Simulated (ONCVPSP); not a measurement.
Before and after: ONCV potential for Cm

* Element: Cm (Z = 96)
* Generator: ONCVPSP 4.0.1
* Type: optimised norm-conserving Vanderbilt (ONCV)
* Functional: BLYP
* Relativity: scalar-relativistic
* Frozen core: [Xe] 4f14 5d10
* Valence charge: 18
* Reference configuration: 5f7 6s2 6p6 6d1.5 7s1.5
* Partial waves: 6s+7s: rc 2.20 bohr, ncon 3, nbas 7, qcut 4.6 1/bohr, 2 projectors; 6p: rc 2.10 bohr, ncon 3, nbas 6, qcut 7.8 1/bohr, 2 projectors, debl 0.8 Ha; 6d: rc 2.90 bohr, ncon 3, nbas 7, qcut 3.5 1/bohr, 2 projectors, debl 2 Ha; 5f: rc 1.05 bohr, ncon 4, nbas 8, qcut 12 1/bohr, 2 projectors, debl 4 Ha
* Local potential: polynomial inside 0.85 bohr (lpopt 1, dvloc0 3 Ha)
* Core correction: none

In the p channel the program set the typed energies aside and used -0.932, 0.250 Ha.

Change: p: rc 2.36.

Cutoffs: the cutoffs (Ha) at which the residual kinetic energy of the hardest occupied pseudo-wave falls to 1 and 0.1 mHa per electron; they do not see the model core or the augmentation charge, which bear on the density cutoff. Errors are all-electron minus pseudo energies relative to the spin-unpolarised reference configuration.

Q: Predict the effect on cutoff, ghosts and configuration errors.

A: The potential gets neither clearly harder nor softer (69 Ha and 194 Ha → 69 Ha and 194 Ha); both files keep a bound ghost (p, s); the errors of the 4 common tests hardly move.

| quantity | base | changed |
| --- | --- | --- |
| cutoff, loose | 69 Ha | 69 Ha |
| cutoff, tight | 194 Ha | 194 Ha |
| loose cutoff by channel | s 7.7 Ha, p 17 Ha, d 5.0 Ha, f 69 Ha | s 7.7 Ha, p 14 Ha, d 5.0 Ha, f 69 Ha |
| bound ghosts | s, p | s, p |
| GHOST(+) flags under 300 eV | d at 80.0 eV | d at 80.0 eV |
| error for 5f7 6s2 6p6 6d1 7s2, meV [ΔE -1.29 eV] | +0.3 | +0.3 |
| error for 5f7 6s2 6p6 6d1 7s1, meV [ΔE 5.80 eV] | -2.6 | -2.7 |
| error for 5f7 6s2 6p6 6d1 7s0, meV [ΔE 18.72 eV] | -9.4 | -9.4 |
| error for 5f7 6s2 6p6 6d1 7s1 7p1, meV [ΔE 2.29 eV] | 0.0 | -0.2 |
| s: phases at 2.23 bohr within 0.05 rad from the reference energy up to (Ha; the scan ends near 5) | 3.1 | 3.1 |
| d: phases at 2.94 bohr within 0.05 rad from the reference energy up to (Ha; the scan ends near 5) | 4.9 | 4.9 |
| f: phases at 1.06 bohr within 0.05 rad from the reference energy up to (Ha; the scan ends near 5) | to the end of the scan | to the end of the scan |

 A true bound ghost makes a file unfit for plane-wave use even where its test errors are small: the radial tests pick states by their node count and pass the ghost by.

Timing: of two timed runs behind this, the shorter took 11 s of wall time and the longer 12 s, on one thread (processor not recorded).
